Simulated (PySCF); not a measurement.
## Polarisability and C₆ of Es⁵⁸⁺ (einsteinium, charge +58)

[Kr] 4d5, high-spin 6S determinant. Calculation: PySCF 2.14, in an uncontracted even-tempered set (18 s from 8.6 bohr⁻², ratio 2.5; 14 p from 11 bohr⁻², ratio 2.5; 8 d from 11 bohr⁻², ratio 2.5; 4 f from 49 bohr⁻², ratio 2.7; 3 g from 74 bohr⁻², ratio 2.7); the spin-free X2C one-electron Hamiltonian (Gaussian nucleus). Coupled (time-dependent) response in atomic units; α is the mean over directions.

```tsv
method	mean α (bohr³)	C₆ (like pair)	S(−4)
UHF	0.008126	0.001295	1.989e-05
```

S(−4) is the Cauchy moment in α(ω) = α(0) + S(−4) ω² + …

α(iu) at UHF:

```
u (hartree)  α(iu) (bohr³)
          0       0.008125
       3.00       0.007952
       6.00       0.007485
       12.0       0.006166
       18.0       0.004931
       24.0       0.003993
       30.0       0.003310
       45.0       0.002279
       60.0       0.001724
       90.0       0.001147
        150      0.0006633
```

For an ion, C₆ is the dispersion term alone; charge-induced terms of lower order in 1/R come first.

Spin-orbit coupling, which splits the p, d and f shells strongly at this Z, is absent. Spin-orbit coupling is strong in this species (close to jj coupling), so the high-spin LS determinant is a model state, not a physical level.
